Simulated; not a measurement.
Program: an electronic-structure code.

Input file:

```yaml
crystal:
  periodic: [false, false, false]
  atoms:
    - { symbol: C, position_ang: [0.174243, -2.815059, -0.079953] }
    - { symbol: C, position_ang: [0.367913, -1.467447, -0.224065] }
    - { symbol: O, position_ang: [1.498753, -0.641643, -0.561351] }
    - { symbol: Si, position_ang: [0.085039, 0.346877, -0.050139] }
    - { symbol: C, position_ang: [-0.644072, 1.450937, -1.39396] }
    - { symbol: C, position_ang: [0.167545, 1.013107, 1.67584] }
    - { symbol: H, position_ang: [1.050894, -3.531826, -0.272913] }
    - { symbol: H, position_ang: [-0.883584, -3.178567, 0.234608] }
    - { symbol: H, position_ang: [-1.61849, 1.032274, -1.606409] }
    - { symbol: H, position_ang: [0.184443, 1.57696, -2.163935] }
    - { symbol: H, position_ang: [-0.836421, 2.410432, -0.858675] }
    - { symbol: H, position_ang: [-0.909485, 1.185589, 2.064562] }
    - { symbol: H, position_ang: [0.647779, 2.05106, 1.858861] }
    - { symbol: H, position_ang: [0.693126, 0.254685, 2.427698] }
basis:
  gaussian: { orbitals: STO-3G }
hamiltonian:
  xc: pbe
  dispersion: d4
md:
  timestep: 0.5
  n_steps: 25
  ensemble: nvt_langevin
  initial_velocities: maxwell_boltzmann
  seed: 88731
scf:
  lower_state_search: "off"
```

Run as:

```bash
$ dft run input.yaml --threads 1 --pin off --max-ram 2048MiB --backend cpu --events-out ev --progress --plain --runs-dir out
```

What happens when this is run?

The input was rejected before any iteration.

```
Error: invalid value for `md.temperature`: is required — the nvt_* ensembles, npt_langevin and the maxwell_boltzmann velocity draw need a target temperature in K
```

The PBE-D4/STO-3G dynamics run behind this (14 atoms in its input) lasted 0.03 s of wall time on one thread of Intel Xeon Platinum 8488C (Sapphire Rapids). The host was shared, so the time is rough. The program was a development build.
